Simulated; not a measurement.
The numbers below are computed, except where a source is named.
Ac+, 88 electrons, occupied as [Rn] 7s2. Level of theory: scalar-relativistic Kohn-Sham, LDA (Slater exchange, Perdew-Wang correlation), spin-unpolarised, spherical densities, point nucleus (a radial shooting solver on a logarithmic mesh with Libxc functionals).

Unscreened Slater integrals over Kohn-Sham orbitals (eV).

F0(7s,7s): 6.2714
F0(7s,6p): 7.5985
G1(7s,6p): 0.80857
F0(7s,6s): 7.7933
G0(7s,6s): 0.34983
F0(7s,5d): 8.1267
G2(7s,5d): 0.31802
F0(6p,6p): 12.519
F2(6p,6p): 6.8399
F0(6p,6s): 13.665
G1(6p,6s): 8.5387
F0(6p,5d): 15.280
F2(6p,5d): 5.1099
G1(6p,5d): 1.6015
G3(6p,5d): 1.5009
F0(6s,6s): 15.361
F0(6s,5d): 18.066
G2(6s,5d): 3.2849
F0(5d,5d): 25.464
F2(5d,5d): 13.493
F4(5d,5d): 9.1606

The calculation behind this took 0.19 s on one thread (processor not recorded).
